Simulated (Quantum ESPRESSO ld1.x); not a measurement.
Input (ld1.x (Quantum ESPRESSO 7.5)):

```
 &input
    atom='Fm',
    iswitch=1,
    rel=2,
    dft='PBESOL',
    config='[Kr] 4d10 4f4',
    rel_dist='average',
    verbosity='high',
    lsmall=.true.,
    prefix='ld1',
    max_out_wfc=37,
    file_charge='ld1.rho',
 /
```

Command: `OMP_NUM_THREADS=1 ld1.x < ld1.in > ld1.out`

It prints (banner and zero overlaps left out):

```
     Program LD1 v.7.5 starts

     --------------------------- All-electron run ----------------------------

     dirac relativistic calculation

     atomic number is100.00
     dft =PBESOL   lsd =0 sic =0 latt =0  beta=0.20 tr2=1.0E-14
     Exchange-correlation= PBESOL
                           (   1   4  10   8   0   0   0)
     mesh =2153 r(mesh) = 100.56757 a.u. xmin = -8.00 dx = 0.00800
     1 Ry =  13.60569312 eV, c = 137.03599908

     n l j   nl                  e(Ry)          e(Ha)          e(eV)
     Spin orbit split results
     1 0 0.5 1S 1( 2.00)  -10649.030051342   -5324.515025671-144887.4349361
     2 0 0.5 2S 1( 2.00)   -2194.057894395   -1097.028947198 -29851.6784052
     2 1 0.5 2P 1( 2.00)   -2125.892568232   -1062.946284116 -28924.2418958
     2 1 1.5 2P 1( 4.00)   -1695.495969467    -847.747984734 -23068.3978518
     3 0 0.5 3S 1( 2.00)    -693.437583173    -346.718791586  -9434.6989566
     3 1 0.5 3P 1( 2.00)    -663.054434641    -331.527217321  -9021.3151616
     3 1 1.5 3P 1( 4.00)    -560.429137740    -280.214568870  -7625.0268653
     4 0 0.5 4S 1( 2.00)    -295.406165933    -147.703082967  -4019.2056403
     4 1 0.5 4P 1( 2.00)    -281.591047150    -140.795523575  -3831.2413737
     4 1 1.5 4P 1( 4.00)    -250.008186299    -125.004093149  -3401.5346610
     3 2 1.5 3D 1( 4.00)    -515.009766529    -257.504883264  -7007.0648387
     3 2 2.5 3D 1( 6.00)    -495.267758798    -247.633879399  -6738.4611399
     4 2 1.5 4D 1( 4.00)    -229.191841789    -114.595920895  -3118.3138657
     4 2 2.5 4D 1( 6.00)    -223.217037762    -111.608518881  -3037.0225156
     4 3 2.5 4F 1( 1.71)    -197.638935768     -98.819467884  -2689.0147092
     4 3 3.5 4F 1( 2.29)    -195.796886755     -97.898443377  -2663.9523556
     Averaged results
     1 0     1S 1( 2.00)  -10649.030051342   -5324.515025671-144887.4349361
     2 0     2S 1( 2.00)   -2194.057894395   -1097.028947198 -29851.6784052
     2 1     2P 1( 6.00)   -1838.961502389    -919.480751194 -25020.3458665
     3 0     3S 1( 2.00)    -693.437583173    -346.718791586  -9434.6989566
     3 1     3P 1( 6.00)    -594.637570040    -297.318785020  -8090.4562974
     4 0     4S 1( 2.00)    -295.406165933    -147.703082967  -4019.2056403
     4 1     4P 1( 6.00)    -260.535806583    -130.267903291  -3544.7702319
     3 2     3D 1(10.00)    -503.164561890    -251.582280945  -6845.9026194
     4 2     4D 1(10.00)    -225.606959373    -112.803479686  -3069.5390556
     4 3     4F 1( 4.00)    -196.586336332     -98.293168166  -2674.6933643

     final scf error:  8.5E-15 reached in  37 iterations

     Etot =  -66484.839791 Ry,  -33242.419895 Ha, -904572.327527 eV

     Ekin =   87118.890960 Ry,   43559.445480 Ha, 1185312.895615 eV
     Encl = -167563.600478 Ry,  -83781.800239 Ha,-2279818.926694 eV
     Eh   =   14868.889460 Ry,    7434.444730 Ha,  202301.547078 eV
     Exc  =    -909.019733 Ry,    -454.509866 Ha,  -12367.843526 eV
```

Run on one thread of a shared host, so times are rough (Intel(R) Xeon(R) Processor @ 2.60GHz): 0.68 s of CPU time, 0.71 s wall, 37 iterations on 2153 mesh points.
